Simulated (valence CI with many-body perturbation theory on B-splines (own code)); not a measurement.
## Forbidden lines of Lr⁷⁹⁺

Method: valence CI with perturbative core correlation (CI+MBPT): six valence electrons over a frozen Dirac-Fock core [Ar], a basis of 7 s, 7 p, 8 d, 6 f, 4 g, 1 h functions for each j, with the one-electron correlation potential Σ1 (screened to all orders), the two-electron term Σ2, the three-electron term Σ3, Breit, model QED; selected single and double excitations, second order for the rest, scaled by the run's own slope (own B-spline code, finite nucleus).

No measured spectrum was set against this ion. As an estimate, large intervals hold to a few tenths of a per cent, small ones and those within an open d or f shell to about a per cent. Among the levels kept, up to 400 cm⁻¹ of a level comes from second order outside the variational space, and about a tenth of that is noise between levels of different J, which matters for small intervals. Only levels of the ground parity were solved; by the run's estimate the other parity begins above the list, which can be wrong where configurations are misplaced.

Lines 1 to 24 of 24 in falling wavelength, among levels below 28.757 Ry, chosen from the decays that carry over 1 % of a level's rate. Wavelengths and rates use the calculated energies. Electric multipoles are in the length gauge with retardation, E1 and E2 with the static RPA response of the core. M1 uses the relativistic operator with retardation. Weak lines are less certain than strong ones. Lines between different terms over intervals too small for the method are left out, as are lines whose strength nearly cancels. The highest levels of a list are the least certain. Branching is blank where the lifetime is uncertain.

Levels are named by their leading jj configuration (3d3/2^4 stands for four electrons in 3d with j = 3/2), which in mixed levels can hold well under half, so a name can repeat and another be missing. Letters in brackets count levels of one name in rising energy.

| λ vac (nm) | Upper | Lower | Type | A (s⁻¹) | Branch % |
| --- | --- | --- | --- | --- | --- |
| 89.43 | (3d3/2^4 3d5/2^2) J=2 | (3d3/2^4 3d5/2^2) J=4 | E2 | 9.33e-02 | 100.0 |
| 42.65 | (3d3/2^3 3d5/2^3) J=0 | (3d3/2^3 3d5/2^3) J=1 [a] | M1 | 1.50e+05 |  |
| 37.80 | (3d3/2^4 3d5/2^2) J=0 | (3d3/2^4 3d5/2^2) J=2 | E2 | 2.71e+01 | 100.0 |
| 25.96 | (3d3/2^3 3d5/2^3) J=4 [b] | (3d3/2^3 3d5/2^3) J=4 [a] | M1 | 6.86e+04 | 2.3 |
| 4.325 | (3d3/2^3 3d5/2^3) J=1 [a] | (3d3/2^4 3d5/2^2) J=0 | M1 | 7.14e+07 | 14.2 |
| 3.987 | (3d3/2^3 3d5/2^3) J=3 [a] | (3d3/2^4 3d5/2^2) J=2 | M1 | 1.15e+08 | 26.6 |
| 3.881 | (3d3/2^3 3d5/2^3) J=1 [a] | (3d3/2^4 3d5/2^2) J=2 | M1 | 4.33e+08 | 85.8 |
| 3.828 | (3d3/2^3 3d5/2^3) J=4 [a] | (3d3/2^4 3d5/2^2) J=4 | M1 | 3.68e+08 | 100.0 |
| 3.817 | (3d3/2^3 3d5/2^3) J=3 [a] | (3d3/2^4 3d5/2^2) J=4 | M1 | 3.18e+08 | 73.4 |
| 3.770 | (3d3/2^3 3d5/2^3) J=1 [b] | (3d3/2^4 3d5/2^2) J=0 | M1 | 1.72e+08 | 94.7 |
| 3.727 | (3d3/2^3 3d5/2^3) J=6 | (3d3/2^4 3d5/2^2) J=4 | E2 | 2.47e+04 | 100.0 |
| 3.713 | (3d3/2^3 3d5/2^3) J=2 [a] | (3d3/2^4 3d5/2^2) J=2 | M1 | 2.23e+08 | 99.9 |
| 3.710 | (3d3/2^3 3d5/2^3) J=5 | (3d3/2^4 3d5/2^2) J=4 | M1 | 7.74e+07 | 99.8 |
| 3.692 | (3d3/2^3 3d5/2^3) J=3 [b] | (3d3/2^4 3d5/2^2) J=2 | M1 | 3.62e+07 | 31.0 |
| 3.557 | (3d3/2^3 3d5/2^3) J=0 | (3d3/2^4 3d5/2^2) J=2 | E2 | 7.03e+05 |  |
| 3.546 | (3d3/2^3 3d5/2^3) J=3 [b] | (3d3/2^4 3d5/2^2) J=4 | M1 | 8.02e+07 | 68.7 |
| 3.465 | (3d3/2^3 3d5/2^3) J=4 [b] | (3d3/2^4 3d5/2^2) J=2 | E2 | 3.47e+04 | 1.2 |
| 3.434 | (3d3/2^3 3d5/2^3) J=3 [c] | (3d3/2^4 3d5/2^2) J=2 | M1 | 4.82e+07 | 58.6 |
| 3.428 | (3d3/2^3 3d5/2^3) J=1 [b] | (3d3/2^4 3d5/2^2) J=2 | M1 | 9.32e+06 | 5.1 |
| 3.422 | (3d3/2^3 3d5/2^3) J=2 [b] | (3d3/2^4 3d5/2^2) J=2 | M1 | 2.41e+07 | 97.5 |
| 3.336 | (3d3/2^3 3d5/2^3) J=4 [b] | (3d3/2^4 3d5/2^2) J=4 | M1 | 2.64e+06 | 90.1 |
| 3.336 | (3d3/2^3 3d5/2^3) J=4 [b] | (3d3/2^4 3d5/2^2) J=4 | E2 | 1.49e+05 | 5.1 |
| 3.307 | (3d3/2^3 3d5/2^3) J=3 [c] | (3d3/2^4 3d5/2^2) J=4 | M1 | 3.40e+07 | 41.2 |
| 3.296 | (3d3/2^3 3d5/2^3) J=2 [b] | (3d3/2^4 3d5/2^2) J=4 | E2 | 3.29e+05 | 1.3 |

Cost: the run behind this took 3.9 min of wall time on one thread of Intel Xeon at 2.3 GHz. The host was shared with other jobs, which can slow a run.
